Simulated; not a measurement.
All-electron atom: the erbium ion Er2+ in [Xe] 4f12. Calculated with a radial shooting solver on a logarithmic mesh with Libxc functionals: scalar-relativistic Kohn-Sham, OLYP, spin-polarised, spherical densities, point nucleus; open shells are filled with parallel spins first (spin-orbit coupling, left out, can overturn this in heavy ions).

Local quantities along the radius. ELF = 1/(1 + alpha^2) is the electron localisation function; alpha = (tau - tau_W)/tau_unif compares the Pauli kinetic energy density with that of the uniform gas (summed over spins); s = |grad rho|/(2 (3 pi^2)^(1/3) rho^(4/3)) is the reduced gradient; r v_xc is r times the local exchange-correlation potential of spin up (hartree bohr); 4 pi r^2 rho is in e/bohr. tau is taken from the large components.

r (bohr)	ELF	alpha	s	r v_xc	4 pi r^2 rho
0.001166	0.999	0.02412	0.7993	-0.1077	6.804
0.00158	0.999	0.02570	0.7000	-0.1301	10.90
0.002142	0.999	0.02848	0.6314	-0.1615	17.10
0.002903	0.999	0.03319	0.5879	-0.2018	26.11
0.003934	0.998	0.04120	0.5661	-0.2511	38.43
0.005332	0.997	0.05545	0.5646	-0.3088	53.81
0.007226	0.993	0.08271	0.5837	-0.3726	70.53
0.009793	0.981	0.1402	0.6243	-0.4370	84.76
0.01327	0.930	0.2752	0.6823	-0.4914	91.53
0.01799	0.733	0.6041	0.7250	-0.5202	88.51
0.02438	0.409	1.202	0.6467	-0.5256	81.73
0.03304	0.347	1.373	0.4007	-0.6063	85.32
0.04478	0.583	0.8465	0.2800	-0.7523	105.6
0.06068	0.743	0.5883	0.3650	-0.8868	122.3
0.08224	0.594	0.8261	0.4854	-0.9374	110.4
0.1115	0.342	1.388	0.3645	-0.9505	92.89
0.1511	0.569	0.8695	0.2177	-1.131	104.8
0.2047	0.731	0.6071	0.4026	-1.266	102.0
0.2775	0.357	1.341	0.5632	-1.125	61.35
0.376	0.383	1.270	0.1723	-1.241	52.65
0.5096	0.714	0.6325	0.3018	-1.452	59.20
0.6907	0.549	0.9063	0.5480	-1.385	37.34
0.9361	0.332	1.419	0.5567	-1.194	18.69
1.269	0.524	0.9524	0.5532	-1.185	11.74
1.719	0.561	0.8838	0.9294	-1.042	5.712
2.33	0.234	1.808	1.837	-0.5870	1.510
3.158	0.018	7.306	3.971	-0.6248	0.2173
4.28	0.000	51.24	10.39	-0.4766	0.01689
5.8	0.000	450.4	32.75	-0.1784	0.0006767

On this mesh the ELF has minima near r = 0.028, 0.11, 0.32, 0.94 bohr, which separate the shells, and maxima near 0.061 (0.74), 0.20 (0.73), 0.51 (0.71), 1.5 (0.59).

Self-consistent cycle (total energy in hartree, residual of the potential): 1: -13074.37202, 1e+01; 2: -13088.11970, 5e+00; 3: -13090.09156, 1e+00; 4: -13089.40365, 3e+00; 5: -13090.51613, 2e-01; 6: -13090.52313, 2e-01; 7: -13090.53107, 9e-02; 8: -13090.53279, 8e-03; 9: -13090.53280, 4e-03; 10: -13090.53280, 1e-04; 11: -13090.53280, 1e-04; 12: -13090.53280, 7e-06; 13: -13090.53280, 2e-06; 14: -13090.53280, 2e-07; 15: -13090.53280, 7e-09.

The calculation behind this took 0.44 s on one thread (processor not recorded).
